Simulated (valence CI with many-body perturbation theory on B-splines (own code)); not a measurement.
Level structure of Fr LXVI

Level of theory: valence CI with perturbative core correlation (CI+MBPT): four valence electrons over a frozen Dirac-Fock core [Ar], a basis of 7 s, 7 p, 8 d, 6 f, 4 g, 1 h functions for each j, with the one-electron correlation potential Σ1 (screened to all orders), the two-electron term Σ2, the three-electron term Σ3, Breit, model QED; selected single and double excitations, second order for the rest, scaled by the run's own slope (own B-spline code, finite nucleus).

No measured spectrum was set against this ion. As an estimate, large intervals hold to a few tenths of a per cent, small ones and those within an open d or f shell to about a per cent. Excitations out of the core, of the other parity, are not computed and may begin above about 300 eV (a cautious bound); beyond it only levels of the ground parity were kept, without lifetimes. Only levels of the ground parity were solved; by the run's estimate the other parity begins above the list, which can be wrong where configurations are misplaced.

Levels 1 to 31 of 31, with energies above the lowest level, (3d3/2^4) J=0. "Leading %" is the weight of the configuration and term that name the level; weights of strongly mixed levels are sums over their largest components and can fall short. In the jj column 3d3/2^4 stands for four electrons in 3d with j = 3/2.

```csv
No.,Configuration,Term,J,E (eV),Leading %,g,Leading jj,Second component
1,3d⁴,³P,0,0.00,62,,3d3/2^4 (100 %),23 % 3d⁴ ⁵D
2,3d⁴,⁵D,1,145.67,53,1.485,3d3/2^3 3d5/2 (100 %),47 % 3d⁴ ³P
3,3d⁴,³F,4,159.29,27,1.044,3d3/2^3 3d5/2 (100 %),26 % 3d⁴ ¹G
4,3d⁴,⁵D,2,165.16,24,1.163,3d3/2^3 3d5/2 (98 %),21 % 3d⁴ ¹D
5,3d⁴,³F,3,168.85,32,1.084,3d3/2^3 3d5/2 (99 %),20 % 3d⁴ ³G
6,3d⁴,⁵D,2,301.23,60,1.326,3d3/2^2 3d5/2^2 (99 %),14 % 3d⁴ ³P
7,3d⁴,⁵D,0,301.95,68,,3d3/2^2 3d5/2^2 (100 %),24 % 3d⁴ ¹S
8,3d⁴,³H,4,304.73,41,1.124,3d3/2^2 3d5/2^2 (100 %),32 % 3d⁴ ⁵D
9,3d⁴,⁵D,3,307.71,48,1.186,3d3/2^2 3d5/2^2 (98 %),26 % 3d⁴ ³G
10,3d⁴,³H,5,310.78,65,1.074,3d3/2^2 3d5/2^2 (100 %),34 % 3d⁴ ³G
11,3d⁴,¹I,6,313.68,56,1.056,3d3/2^2 3d5/2^2 (100 %),44 % 3d⁴ ³H
12,3d⁴,³D,1,319.33,46,1.021,3d3/2^2 3d5/2^2 (99 %),37 % 3d⁴ ³P
13,3d⁴,³F,3,321.31,45,1.033,3d3/2^2 3d5/2^2 (99 %),24 % 3d⁴ ³G
14,3d⁴,³G,4,322.18,51,1.023,3d3/2^2 3d5/2^2 (100 %),42 % 3d⁴ ¹G
15,3d⁴,³F,2,325.15,34,1.060,3d3/2^2 3d5/2^2 (99 %),29 % 3d⁴ ³P
16,3d⁴,³F,2,341.14,55,0.945,3d3/2^2 3d5/2^2 (99 %),27 % 3d⁴ ³P
17,3d⁴,³F,4,347.54,65,1.162,3d3/2^2 3d5/2^2 (99 %),30 % 3d⁴ ¹G
18,3d⁴,¹D,2,364.91,52,1.084,3d3/2^2 3d5/2^2 (98 %),25 % 3d⁴ ³P
19,3d⁴,¹S,0,387.41,57,,3d3/2^2 3d5/2^2 (97 %),43 % 3d⁴ ³P
20,3d⁴,⁵D,4,460.92,43,1.171,3d3/2 3d5/2^3 (99 %),24 % 3d⁴ ³H
21,3d⁴,³F,3,462.75,39,1.219,3d3/2 3d5/2^3 (99 %),37 % 3d⁴ ⁵D
22,3d⁴,³D,1,469.39,42,1.060,3d3/2 3d5/2^3 (99 %),30 % 3d⁴ ³P
23,3d⁴,³H,6,469.80,56,1.077,3d3/2 3d5/2^3 (100 %),44 % 3d⁴ ¹I
24,3d⁴,³G,5,469.85,65,1.125,3d3/2 3d5/2^3 (100 %),34 % 3d⁴ ³H
25,3d⁴,³F,2,480.69,45,1.044,3d3/2 3d5/2^3 (99 %),36 % 3d⁴ ³P
26,3d⁴,³D,3,482.80,37,1.078,3d3/2 3d5/2^3 (100 %),29 % 3d⁴ ¹F
27,3d⁴,¹S,0,491.94,65,,3d3/2 3d5/2^3 (96 %),29 % 3d⁴ ³P
28,3d⁴,¹G,4,501.91,60,1.044,3d3/2 3d5/2^3 (99 %),25 % 3d⁴ ³F
29,3d⁴,³F,3,502.24,63,1.048,3d3/2 3d5/2^3 (100 %),33 % 3d⁴ ¹F
30,3d⁴,³P,1,503.07,86,1.369,3d3/2 3d5/2^3 (100 %),12 % 3d⁴ ³D
31,3d⁴,¹D,2,506.84,53,1.106,3d3/2 3d5/2^3 (97 %),26 % 3d⁴ ³P
```

The ionisation energy to 3d³ ²D3/2 of the next ion comes out as 7503 eV (NIST: 7500 ± 30 eV (theoretical)). All 31 levels together are meant to be complete up to 300.29 eV.

Run time: the run behind this took 22 s of wall time on one thread of Intel Xeon at 2.3 GHz. The host was shared with other jobs, which can slow a run.
